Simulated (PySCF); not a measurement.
# The 45-electron isoelectronic series, non-relativistic

All values are computed (PySCF 2.14, energy differences of UHF-based or UKS calculations, no spin-orbit coupling). Each ion has its own even-tempered basis scaled to its charge (18s12p9d4f3g for the first); frozen: [Ar] 3d10. Ionisation energies in eV, correlation energies of the ion in mhartree.

```tsv
ion	configuration	UHF	LDA	PBE	PBE0	r2SCAN	MP2 (outer shells)	E_corr MP2	NIST (with spin-orbit, Breit and QED)
W²⁹⁺	[Kr] 4d9 (2D)	1183.8	1185.6	1185.2	1185.4	1185.1	1184.5	-445.1	1180 ± 1.4 (s)
Os³¹⁺	[Kr] 4d9 (2D)	1319.9	1321.7	1321.3	1321.6	1321.3	1320.6	-425.4	1311 ± 4 (t)
Pt³³⁺	[Kr] 4d9 (2D)	1462.9	1464.8	1464.4	1464.6	1464.3	1463.6	-411.1	1454 ± 5 (t)
Hg³⁵⁺	[Kr] 4d9 (2D)	1612.7	1614.6	1614.2	1614.4	1614.1	1613.3	-401.8	1603 ± 5 (t)
Pb³⁷⁺	[Kr] 4d9 (2D)	1769.5	1771.4	1771.0	1771.2	1770.9	1770.1	-396.2	1760 ± 4 (t)
Po³⁹⁺	[Kr] 4d9 (2D)	1933.2	1935.1	1934.7	1934.9	1934.5	1933.8	-391.0	1923 ± 4 (t)
Rn⁴¹⁺	[Kr] 4d9 (2D)	2103.8	2105.7	2105.3	2105.5	2105.1	2104.3	-370.5	2094 ± 4 (t)
Ra⁴³⁺	[Kr] 4d9 (2D)	2281.3	2283.2	2282.8	2283.0	2282.6	2281.8	-370.7	2271 ± 4 (t)
Th⁴⁵⁺	[Kr] 4d9 (2D)	2465.7	2467.6	2467.2	2467.4	2467.0	2466.2	-356.5	2455 ± 4 (t)
```

Question: Interpolate the row of Au³⁴⁺.

Answer: configuration [Kr] 4d9 (2D); UHF 1536.9; LDA 1538.7; PBE 1538.3; PBE0 1538.6; r2SCAN 1538.3; MP2 (outer shells) 1537.5; NIST (with spin-orbit, Breit and QED) 1527 ± 5 (t).

Each ion has its own basis, so a series isn't perfectly smooth.

NIST values marked (s) are semi-empirical, (t) theoretical. Open shells are high-spin determinants of the terms that Hund's rules give.

All relativistic terms are absent from the calculated values; where these lie close to NIST, scalar and spin-orbit shifts of opposite sign can cancel.
